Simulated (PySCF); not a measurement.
Compound: C5H5BF2S2.
Z-matrix (Å and degrees, PBE0-D3(BJ)/def2-SVP geometry), rows numbered from 1:
```
C 
S   1  1.8008
C   2  1.7401  1  101.70
C   3  1.3863  2  124.72  1   179.40
C   4  1.4082  3  112.10  2   179.76
C   5  1.3840  4  114.08  3     0.09
B   6  1.5266  5  128.04  4   179.87
F   7  1.3238  6  120.93  5     0.65
F   7  1.3239  6  121.81  5  -179.12
S   3  1.7231  2  123.93  1    -0.78
H   1  1.0981  2  106.01  3  -179.35
H   1  1.1001  2  111.20  3   -60.87
H   1  1.1000  2  111.26  3    62.17
H   4  1.0903  3  123.10  2    -0.28
H   5  1.0916  4  123.90  3  -179.97
```

All values: PBE0/pcSseg-1 and CAM-B3LYP/def2-SVPD (PySCF, non-relativistic), on one gas-phase PBE0-D3(BJ)/def2-SVP geometry that isn't relaxed in the solvent. The solvent is an IEF-PCM continuum (cavity from Bondi-type radii × 1.2). Only the electrostatic response of the medium enters.

Gas phase at PBE0/pcSseg-1: HOMO -6.40 eV, LUMO -1.55 eV, dipole 2.89 D.

Problem. What does the continuum do to the energy, the frontier levels and the dipole at PBE0/pcSseg-1 in chloroform and acetonitrile?

Solution. 
```csv
solvent,ε,E(solvent) − E(gas) (kcal/mol),polarisation term (kcal/mol),distortion of the solute (kcal/mol),HOMO (eV),LUMO (eV),dipole (D)
chloroform,4.711,-3.47,-3.74,0.27,-6.33,-1.52,3.37
acetonitrile,35.69,-4.74,-5.25,0.51,-6.33,-1.53,3.52
```

Polarisation term: ½ Σ q·V over the induced surface charges. Distortion: the rise of the solute's own energy as its density leaves the gas-phase optimum. From chloroform to acetonitrile the lowering changes by a factor 1.37, Onsager's factor (ε − 1)/(2ε + 1) by 1.35 and ε itself by 7.6.

Problem. Which radius a makes the point-dipole formula ΔE = −[(ε − 1)/(2ε + 1)]·μ²/a³ give the value in acetonitrile, with the gas-phase dipole?

Solution. μ = 1.135 au and |ΔE| = 0.00755 Eh give a = 2.30 Å; the farthest nucleus lies 4.19 Å from the centroid of the nuclei, so such a sphere wouldn't even hold the nuclei. The formula assumes a rigid point dipole at the centre of a sphere.

Problem. Which Hirshfeld charges (PBE0/pcSseg-1) respond most in acetonitrile (means over atoms taken as equivalent)?

Solution. 
```
      atoms                  environment  gas (e)  solvent (e)  change
         S2               sulfide sulfur   +0.049       +0.038  -0.011
        H14            aromatic hydrogen   +0.057       +0.066  +0.009
         C6  substituted aromatic carbon   -0.141       -0.148  -0.007
H11/H12/H13              methyl hydrogen   +0.050       +0.057  +0.007
      F8/F9         boron-bound fluorine   -0.145       -0.151  -0.006
        H15            aromatic hydrogen   +0.063       +0.070  +0.007
         C1              S-methyl carbon   -0.117       -0.112  +0.005
        S10        thiophene-type sulfur   +0.124       +0.121  -0.003
         C3  substituted aromatic carbon   -0.039       -0.042  -0.003
         B7       three-coordinate boron   +0.276       +0.274  -0.002
         C4           aromatic CH carbon   -0.086       -0.088  -0.002
         C5           aromatic CH carbon   -0.047       -0.048  -0.001
```

Problem. How do the nuclear quadrupole coupling constants eQVzz/h respond in acetonitrile?

Solution. 
```
   nucleus  Q (barn)  gas (MHz)  solvent (MHz)  η gas  η solvent
 33S at S2  -0.06781      44.46          42.89   0.73       0.76
 11B at B7   0.04059       3.08           3.06   0.65       0.69
33S at S10  -0.06781     -31.11         -31.06   0.56       0.55
```

Gas phase at CAM-B3LYP/def2-SVPD: HOMO -7.55 eV, LUMO -0.58 eV, dipole 2.80 D.

Problem. What does the continuum do to the energy, the frontier levels and the dipole at CAM-B3LYP/def2-SVPD in acetonitrile?

Solution. 
| solvent | ε | E(solvent) − E(gas) (kcal/mol) | polarisation term (kcal/mol) | distortion of the solute (kcal/mol) | HOMO (eV) | LUMO (eV) | dipole (D) |
| --- | --- | --- | --- | --- | --- | --- | --- |
| acetonitrile | 35.69 | -4.55 | -5.10 | 0.55 | -7.44 | -0.53 | 3.41 |

Problem. How does the static polarisability (CAM-B3LYP/def2-SVPD, frozen core, with the continuum's full static response) change?

Solution. 
```tsv
medium	isotropic (au)	principal values (au)	⟨r²⟩ of the electrons (bohr²)
gas	114.5	69.6, 112.8, 161.2	2330.5
acetonitrile	162.1	100.2, 164.1, 222.0	2329.8
```

The isotropic value in acetonitrile is 1.42 times the gas-phase one; no cavity-field correction is applied. ⟨r²⟩ is taken about the centre of nuclear charge.

Wall time of the runs with 15 atoms in the input: PBE0/pcSseg-1 NMR shielding (3 runs), 61 to 91 s each; TDDFT CAM-B3LYP/def2-SVPD (2 runs), 2.1 to 6.9 min each. They ran on one thread of Arm Neoverse N1. This isn't a like-for-like benchmark. The hosts were shared, so the times are rough.
